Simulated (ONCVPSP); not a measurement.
**PBE ONCV dataset for Pm, fully relativistic all-electron reference.**

- Element: Pm
- Generator: ONCVPSP 4.0.1
- Type: optimised norm-conserving Vanderbilt (ONCV)
- Functional: PBE
- Relativity: fully relativistic
- Frozen core: [Kr] 4d10
- Valence charge: 15
- Reference configuration: 4f4 5s2 5p6 5d1 6s2
- Partial waves: 5s+6s: rc 1.90 bohr, ncon 4, nbas 7, qcut 6 1/bohr, 2 projectors; 5p: rc 1.80 bohr, ncon 4, nbas 9, qcut 4.1 1/bohr, 2 projectors, debl 1.8 Ha; 5d: rc 3.45 bohr, ncon 5, nbas 9, qcut 4.5 1/bohr, 2 projectors, debl 3.1 Ha; 4f: rc 1.25 bohr, ncon 4, nbas 8, qcut 14.3 1/bohr, 1 projector
- Local potential: polynomial inside 1.20 bohr (lpopt 5, dvloc0 0 Ha)
- Core correction: Teter function, fcfact 1.75, rcfact 1.05

Open shells are filled in proportion to 2j + 1.

All-electron outer shells of the reference configuration (PBE, scalar-relativistic, ld1.x):

| shell | level (eV) | outermost node (bohr) | outermost maximum (bohr) |
| --- | --- | --- | --- |
| 4d | -129.31 | 0.29 | 0.60 |
| 5s | -45.21 | 0.70 | 1.27 |
| 5p | -25.34 | 0.75 | 1.44 |
| 4f | -7.48 | – | 0.62 |
| 6s | -3.93 | 1.70 | 3.54 |
| 5d | -2.84 | 0.85 | 2.04 |

Question: Does the generator finish with these settings?

Answer: Yes, a potential is produced and its reference levels are reproduced.

Question: Estimate the cutoffs (Ha) at which the residual kinetic energy of the hardest occupied pseudo-wave falls to 1 and 0.1 mHa per electron.

Answer: 83 Ha and 91 Ha.

Question: Does the potential have ghost states?

Answer: Ghosts flagged at negative energy: s at -70.2 eV; GHOST(+) flagged for p3/2 at 112.1 eV, p1/2 at 136.8 eV, d5/2 at 303.1 eV, d3/2 at 473.2 eV. A true bound ghost makes a file unfit for plane-wave use.

Question: Which valence shell sets the plane-wave cutoff?

Answer: 4f: 83 Ha for 1 mHa per electron, against 35 Ha for 5p.

Its largest configuration-test error is -87 meV (4f5 5s2 5p6 5d0 6s0). 3 of 4 tests not solved or not reliable. Not counted: 4f5 5s2 5p6 5d0 6s2 (all-electron energy unsafe for a near-neutral lanthanide with less than one 5d electron, printed error -99 meV); 4f5 5s2 5p6 5d0 6s1 (all-electron energy unsafe for a near-neutral lanthanide with less than one 5d electron, printed error -88 meV).

The ONCVPSP run behind this took 11 s of wall time on one thread (processor not recorded).
